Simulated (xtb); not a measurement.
cyclo[26]carbon `c1c#cc#cc#cc#cc#cc#cc#cc#cc#cc#cc#cc#cc#1` (charge 0, multiplicity 1), xtb with GFN2-xTB. The run did not finish: its output breaks off at the search for the point group, after the frequencies and before any thermochemistry. The lines below don't show that the geometry had converged, so their values are not results.

```
xtb start.xyz --ohess tight --gfn 2 --chrg 0 --uhf 0 --iterations 400

# start.xyz
26

C     -5.123900     1.289800    -0.004500
C     -4.660900     2.495100    -0.002900
C     -3.938000     3.526300    -0.005600
C     -2.965900     4.376800    -0.004000
C     -1.847900     4.956400    -0.003600
C     -0.592200     5.258500     0.003900
C      0.666800     5.251100     0.005700
C      1.919000     4.935200     0.002500
C      3.029000     4.341100    -0.002500
C      3.990400     3.478900     0.006400
C      4.695700     2.435900     0.006700
C      5.146200     1.225800     0.011700
C      5.285700    -0.025300     0.003600
C      5.122300    -1.306400     0.002400
C      4.667400    -2.480500     0.003900
C      3.926400    -3.538100     0.003400
C      2.980000    -4.368800     0.002500
C      1.832600    -4.961500     0.008000
C      0.608700    -5.257800    -0.009300
C     -0.682800    -5.249100    -0.004100
C     -1.903300    -4.940000     0.001200
C     -3.043500    -4.333100    -0.001100
C     -3.977600    -3.489100    -0.008300
C     -4.705900    -2.422700    -0.003600
C     -5.138900    -1.240500    -0.010900
C     -5.289300     0.042000    -0.001700
```

The last lines of the output:

```
 projected vibrational frequencies (cm⁻¹)
eigval :       -0.00    -0.00    -0.00     0.00     0.00     0.00
eigval :       28.10    28.22    35.82    35.91    77.99    78.00
eigval :       85.67    85.74   144.19   144.24   150.88   150.95
eigval :      219.53   219.57   224.92   224.97   287.79   287.82
eigval :      291.76   291.81   306.35   307.76   314.32   316.21
eigval :      316.25   322.23   322.28   329.72   329.82   332.54
eigval :      332.68   347.17   347.25   347.55   347.58   353.24
eigval :      353.29   357.89   357.94   361.71   361.76   364.13
eigval :      364.17   367.14   367.14   370.81   370.81   464.17
eigval :      464.18   598.71   722.79   722.84   999.77   999.81
eigval :     1266.52  1266.54  1508.86  1508.90  1706.04  1706.17
eigval :     1819.93  1820.00  1960.36  1960.40  2080.45  2080.52
eigval :     2099.25  2099.36  2164.49  2164.59  2182.56  2182.66
 reduced masses (amu)
   1: 12.01   2: 12.01   3: 12.01   4: 12.01   5: 12.01   6: 12.01   7: 12.01   8: 12.01
   9: 12.01  10: 12.01  11: 12.01  12: 12.01  13: 12.01  14: 12.01  15: 12.01  16: 12.01
  17: 12.01  18: 12.01  19: 12.01  20: 12.01  21: 12.01  22: 12.01  23: 12.01  24: 12.01
  25: 12.01  26: 12.01  27: 12.01  28: 12.01  29: 12.01  30: 12.01  31: 12.01  32: 12.01
  33: 12.01  34: 12.01  35: 12.01  36: 12.01  37: 12.01  38: 12.01  39: 12.01  40: 12.01
  41: 12.01  42: 12.01  43: 12.01  44: 12.01  45: 12.01  46: 12.01  47: 12.01  48: 12.01
  49: 12.01  50: 12.01  51: 12.01  52: 12.01  53: 12.01  54: 12.01  55: 12.01  56: 12.01
  57: 12.01  58: 12.01  59: 12.01  60: 12.01  61: 12.01  62: 12.01  63: 12.01  64: 12.01
  65: 12.01  66: 12.01  67: 12.01  68: 12.01  69: 12.01  70: 12.01  71: 12.01  72: 12.01
  73: 12.01  74: 12.01  75: 12.01  76: 12.01  77: 12.01  78: 12.01
 IR intensities (km·mol⁻¹)
   1:  0.00   2:  0.00   3:  0.00   4:  0.00   5:  0.00   6:  0.01   7:  0.00   8:  0.00
   9:  0.00  10:  0.00  11:  0.02  12:  0.01  13:  0.00  14:  0.00  15:  0.01  16:  0.01
  17:  0.00  18:  0.01  19:  0.13  20:  0.13  21:  0.01  22:  0.00  23:  0.00  24:  0.00
  25:  0.00  26:  0.01  27:  0.00  28:  0.01  29:  0.00  30:  0.00  31:  0.01  32:  2.69
  33:  2.73  34:  0.02  35:  0.01  36:  0.01  37:  0.00  38:  0.01  39:  0.02  40:  0.00
Molecule has the following symmetry elements: (i) 27*(C2) 27*(sigma)
WARNING: These symmetry elements match no point group I know of. Sorry.
Trying fallback mode to highest recognized Axis...
```
